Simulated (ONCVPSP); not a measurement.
PBEsol ONCV dataset for francium, scalar-relativistic all-electron reference.

Fr (Z = 87), optimised norm-conserving Vanderbilt (ONCV), made with ONCVPSP 4.0.1 (PBEsol, scalar-relativistic). Core [Xe] 4f14 5d10 6s2, reference 6p6 6d0.5 7s0.5. Waves: 7s: rc 4.62 bohr, ncon 5, nbas 9, qcut 1.3 1/bohr, 2 projectors, debl 3.6 Ha; 6p: rc 4.28 bohr, ncon 4, nbas 7, qcut 4 1/bohr, local; 6d: rc 4.68 bohr, ncon 4, nbas 7, qcut 2.3 1/bohr, 2 projectors, debl 2.9 Ha. Local part: the p channel. Core correction: none.

All-electron outer shells of the reference configuration (PBEsol, scalar-relativistic, ld1.x):

```
shell  level (eV)  outermost node (bohr)  outermost maximum (bohr)
   6s      -28.87                   0.88                      1.58
   6p      -12.58                   1.01                      1.93
   7s       -2.35                   2.12                      4.52
   6d       -0.42                   1.29                      4.30
```

Calculated quality:

```json
{"Cutoffs needed": "3.4 Ha and 6.5 Ha (the cutoffs (Ha) at which the residual kinetic energy of the hardest occupied pseudo-wave falls to 1 and 0.1 mHa per electron) The cutoffs count occupied waves only; projector 2 of the s channel, the hardest unoccupied one, needs 15 Ha at the loose tolerance.", "Ghost test": "no bound ghost flagged; GHOST(+) flagged for d at 70.8 eV, s at 114.1 eV", "Configuration tests": "1 of 4 tests not solved or not reliable"}
```

Generation and tests took about 4.3 s on one core of a shared server CPU.
